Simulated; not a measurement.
All-electron atom: Bk+ in [Rn] 5f9 7s1. All-electron calculation, Dirac Kohn-Sham, LDA (Slater exchange, Perdew-Wang correlation), spin-unpolarised, spherical densities, finite nucleus; open shells are shared between the two j in proportion to 2j + 1; Fermi nuclear charge, rms radius 5.82 fm. Program: a radial shooting solver on a logarithmic mesh with Libxc functionals.

Radial electron density D(r) = 4 pi r^2 rho(r):

r (bohr),D(r) (e/bohr)
0.002163,73.33
0.002955,97.86
0.004069,124.1
0.005604,145.7
0.007717,155.3
0.01054,149.7
0.01452,137.3
0.01999,139.4
0.02732,166.0
0.03762,189.9
0.0518,173.0
0.07134,155.0
0.09746,181.7
0.1342,168.1
0.1848,119.9
0.2525,136.7
0.3477,105.3
0.4789,52.59
0.6595,44.74
0.901,29.65
1.241,16.60
1.709,8.418
2.334,2.944
3.215,0.8415
4.427,0.2565
6.097,0.04477
8.329,0.002691

D(r) has 4 maxima, at r = 0.00797, 0.0388, 0.109, 0.267 bohr, and minima at 0.0168, 0.0685, 0.192 bohr, inside which lie 2.10, 10.83, 30.24 electrons.

The run behind this needed 0.24 s of wall time on one thread (processor not recorded).
